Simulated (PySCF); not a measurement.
## Simulated characterisation data

PySCF calculation with J couplings at B3LYP/pcJ-1 (spin–dipole term left out of most H,H and C,H couplings), geometry: GFN2-xTB and σ from GIAO-PBE0/pcSseg-1; gas phase, no relativistic terms, rapidly exchanging positions averaged, one conformer.

Referencing at the same level of theory: ¹H (σ = 31.72 ppm) and ¹³C (σ = 186.93 ppm) against TMS. Multiplet labels drop J under 1 Hz and among equivalent protons, and merge close values. Unscaled 3J(H,H) run several per cent high. Where no couplings were computed, multiplicities follow the n + 1 count of equivalent neighbours, and m marks all less simple cases (inequivalent or close neighbours, rings, F or P nearby). Acid and N–H amide carbonyl carbons lie up to 10 ppm further downfield in solution (hydrogen bonding). Shifts are as computed. Against solution values, carbons near 30 ppm lie about +3 ppm off and those near 130 ppm about +5 ppm. Of 1211 compounds with measured shifts, 218 miss one by over three times the rms of a fit or turn the order of signals round; such compounds aren't used in these exercises. OH and NH positions are gas-phase values without hydrogen bonding to other molecules.

**1.** SMILES OCc1ccoc1, C₅H₆O₂. ¹H NMR (400 MHz, computed): δ 7.69 (m, 1H), 7.52 (m, 1H), 6.61 (m, 1H), 4.84 (s, 2H), 0.22 (br s, 1H). ¹³C{¹H} NMR (computed): δ 147.9, 147.1, 133.7, 117.3, 61.1.

**2.** `C1C=C(C(=O)O)C1`, C₅H₆O₂. ¹H NMR (400 MHz, computed): δ 7.37 (t, 1H), 5.98 (br s, 1H), 2.82 (m, 2H), 2.52 (m, 2H). ¹³C{¹H} NMR (computed): δ 165.8 (C), 162.2 (CH), 145.2 (C), 32.0 (CH2), 29.0 (CH2).

**3.** SMILES C[C@@H]1C=C1OC=O, C₅H₆O₂. ¹H NMR (400 MHz, computed): δ 8.23 (s, 1H), 6.10 (d, J = 2.2 Hz, 1H), 2.30 (qd, J = 4.8, 2.2 Hz, 1H), 1.30 (d, J = 4.8 Hz, 3H). ¹³C{¹H} NMR (computed): δ 162.2 (CH), 147.6 (C), 96.4 (CH), 25.3 (CH3), 24.6 (CH).

Wall-clock times with 13 atoms in the input: PBE0/pcSseg-1 NMR shielding (3 runs), 9.2 to 18 s each; B3LYP/pcJ-1 indirect spin-spin coupling, 43 s. They ran on one thread of Arm Neoverse V1 or Arm Neoverse V2 (where recorded). This isn't a like-for-like benchmark. Some hosts were shared with other jobs, which can slow a run.
